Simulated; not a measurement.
Te, 52 electrons, occupied as [Kr] 4d10 5s2 5p4. All-electron calculation, scalar-relativistic Kohn-Sham, PBE, spin-polarised, spherical densities, point nucleus; open shells are filled with parallel spins first (spin-orbit coupling, left out, can overturn this in heavy ions). Program: a radial shooting solver on a logarithmic mesh with Libxc functionals.

Normalised radial functions P(r) = r R(r), r in bohr:

r         5p down
0.001729   0.0009
0.002306   0.0014
0.003076   0.0024
0.004135   0.0040
0.005515   0.0066
0.007356   0.0107
0.00989    0.0176
0.01319    0.0278
0.01759    0.0429
0.02365    0.0643
0.03155    0.0900
0.04242    0.1168
0.05657    0.1327
0.07546    0.1214
0.1014     0.0632
0.1353    -0.0402
0.1805    -0.1525
0.2426    -0.1959
0.3236    -0.0963
0.4316     0.1183
0.5803     0.2961
0.774      0.2470
1.032     -0.0421
1.388     -0.4122
1.851     -0.6407
2.469     -0.6528
3.319     -0.4913
4.427     -0.2856
5.905     -0.1258
7.939     -0.0375

5p down: eigenvalue -5.199 eV, 3 radial nodes at r = 0.122, 0.372, 0.998 bohr, <r> = 2.71 bohr, 90 % of the charge inside 4.15 bohr.

The run behind this took 0.32 s of wall time on one thread (processor not recorded).
